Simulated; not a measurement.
## Match the barriers

Saddle point of CH$_{7}$NSSi, closed shell (CH₇NSSi ([CH3][NH][SiH2][SH]) → CH₅NSi ([CH3][N][SiH2]) + H₂S; bonds formed: S2–H5; bonds broken: Si1–S2, N3–H5), PBE0-D4/def2-TZVP structure:

```
11
angstrom
Si -0.2970 -1.0146 -0.8097
S 1.8994 -1.5443 0.3125
N -0.0598 0.5493 -0.5340
C -0.6812 1.5613 0.2647
H 1.5041 -0.2004 0.0015
H -1.3050 -1.9007 -0.1483
H 0.1478 -1.6030 -2.0933
H 1.3410 -1.4469 1.5304
H -1.6030 1.2363 0.7687
H -0.9430 2.4373 -0.3417
H -0.0035 1.9258 1.0492
```

Computed with an electronic-structure code (basis: def2-TZVPP, with def2-QZVPP for the basis limit); correlated methods freeze the cores. Extrapolation: Hartree–Fock as exp(−7.88 √X), correlation as X^−2.97. Four methods, as single points on the PBE0-D4 structures, gave these electronic barriers from the start structure: 2.683, 2.903, 3.071, 3.686 eV.

(1) The methods were, in alphabetical order, BLYP-D4, CCSD(T), HF, r2SCAN-D4. Which gave which? (Judge from chemistry; the calculation decides.)

T1 diagnostic: at most 0.017.

## Answers

(1) By the calculation: BLYP-D4 2.683; r2SCAN-D4 2.903; CCSD(T) 3.071; HF 3.686 eV. For comparison, CCSD(T) at an estimated basis limit (MP2 extrapolated from triple and quadruple zeta, plus CCSD(T) − MP2 in triple zeta) gives 3.073 eV.

Labels in which every atom is bracketed show which atoms are joined, not bond orders.

For scale, one of the runs: CCSD(T)/def2-TZVPP, 244 basis functions, launched by `dft run in.yaml --threads 4 --pin off --events-out ev --progress --plain --max-ram 9574MiB`. The run took 99 s on 4 CPU threads of an Arm Neoverse V2 (shared host), with 4.6 GiB of host memory at its peak.
